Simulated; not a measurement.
Values are calculated unless marked as measured or tabulated.
Isoelectronic series with 6 electrons, all held in the configuration [He] 2s2 2p2, which need not be the ground one along the series. Level of theory: scalar-relativistic Kohn-Sham, SCAN, spin-polarised, spherical densities, finite nucleus; open shells are filled with parallel spins first (spin-orbit coupling, left out, can overturn this in heavy ions); meta-GGA in the generalised Kohn-Sham scheme; Fermi nuclear charge, rms radius of each element as measured or else 0.836 A^(1/3) + 0.57 fm (a radial shooting solver on a logarithmic mesh with Libxc functionals). Total energies (hartree) and orbital eigenvalues (hartree):

| ion | E (hartree) | 2p up | 2s down |
|---|---|---|---|
| S10+ | -336.10454 | -17.63118 | -18.69013 |
| Sc15+ | -599.51227 | -35.79473 | -37.37573 |
| Fe20+ | -940.41314 | -60.30062 | -62.54397 |
| Ga25+ | -1360.22505 | -91.20498 | -94.33637 |
| Sb45+ | -3870.78687 | -280.4765 | -292.1076 |
| Ba50+ | -4720.9713 | -344.7611 | -360.7533 |
| Pm55+ | -5668.1454 | -416.1099 | -437.9359 |
| Dy60+ | -6717.5843 | -494.6918 | -524.2337 |
| Lu65+ | -7875.6786 | -580.6935 | -620.3496 |
| Os70+ | -9150.0698 | -674.3211 | -727.1341 |
| Tl75+ | -10549.8436 | -775.8014 | -845.6166 |
| Pa85+ | -13772.1168 | -1003.337 | -1123.038 |
| Cm90+ | -15624.9158 | -1129.961 | -1285.524 |
| Md95+ | -17665.6909 | -1265.578 | -1467.050 |
| Sg100+ | -19920.9943 | -1410.539 | -1670.848 |

Cost: 15 timed runs behind this took 0.1 to 0.19 s of wall time each (median 0.11 s), on one thread (processor not recorded).
